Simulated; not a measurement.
Molecule: 3-methylpyridine, C6H7N, net charge 0, singlet state. 
Coordinates optimised at B3LYP-D3(BJ)/def2-TZVP:
```xyz
14

C     -2.3183     0.5908     0.0595
C     -0.8602     0.2316     0.0234
C      0.1377     1.1989     0.1252
C      1.4685     0.8144     0.0863
C      1.7676    -0.5362    -0.0543
N      0.8327    -1.4784    -0.1535
C     -0.4416    -1.0912    -0.1142
H     -2.5777     1.2718    -0.7543
H     -2.5793     1.0892     0.9959
H     -2.9442    -0.2967    -0.0336
H     -0.1282     2.2441     0.2340
H      2.2633     1.5446     0.1632
H      2.7983    -0.8727    -0.0885
H     -1.1827    -1.8810    -0.1973
```
Charge 0, spin multiplicity 1.

Basis-set convergence of Hartree-Fock and CCSD correlation energies (hartree) with the program. Correlated levels leave the core frozen unless marked. Spin-orbit coupling is left out. No relativistic terms.

The Hartree-Fock reference is unstable (checked in the largest basis), which strains HF and MP2. 

```
basis    functions       E(HF)  E(corr, CCSD)
-------  ---------  ----------  -------------
cc-pVDZ        133  -285.75511       -0.99739
cc-pVTZ        308  -285.82685       -1.18669
cc-pVQZ        595  -285.84501       -1.24623
```

Extrapolating the two largest sets (X = 3 and 4) as X^-3: E(corr) = (64·(-1.24623) - 27·(-1.18669))/37 = -1.2897 Eh, an estimate of the basis-set limit. The largest set recovers 96.6 % of it, the smallest 77.3 %.
